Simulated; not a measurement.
Initial-state core-level shifts of the californium ion Cf3+ when its valence configuration changes from [Rn] 5f9. Method: scalar-relativistic Kohn-Sham, SCAN, spin-polarised, spherical densities, finite nucleus; open shells are filled with parallel spins first (spin-orbit coupling, left out, can overturn this in heavy ions); meta-GGA in the generalised Kohn-Sham scheme; Fermi nuclear charge, rms radius 5.84 fm (estimated from 0.836 A^(1/3) + 0.57 fm); computed with a radial shooting solver on a logarithmic mesh with Libxc functionals. Shifts are changes of the shell-averaged eigenvalues in eV (positive: less bound); the change of the density at the nucleus, which sets a Mossbauer isomer shift, is in e/bohr^3, on a base of 1.149e+07.

5f8 6d1: 3s -6.138; 5p -5.815; 6s -3.714; 6p -2.771; density at nucleus +144
5f7 6d2: 3s -12.655; 5p -11.877; 6s -7.287; 6p -5.364; density at nucleus +311
5f8.5 6d0.5: 3s -3.021; 5p -2.874; 6s -1.873; 6p -1.409; density at nucleus +69
5f7.5 6d1.5: 3s -9.352; 5p -8.819; 6s -5.518; 6p -4.087; density at nucleus +225
5f7.5 6d1 7s0.5: 3s -10.443; 5p -9.866; 6s -6.646; 6p -5.146; density at nucleus +506
5f7 6d1 7s1: 3s -14.884; 5p -14.009; 6s -9.572; 6p -7.511; density at nucleus +906
5f8.5 7p0.5: 3s -4.859; 5p -4.687; 6s -3.731; 6p -3.132; density at nucleus +77

Time and hardware: 8 timed runs behind this took 0.3 to 0.35 s of wall time each (median 0.33 s), on one thread (processor not recorded).
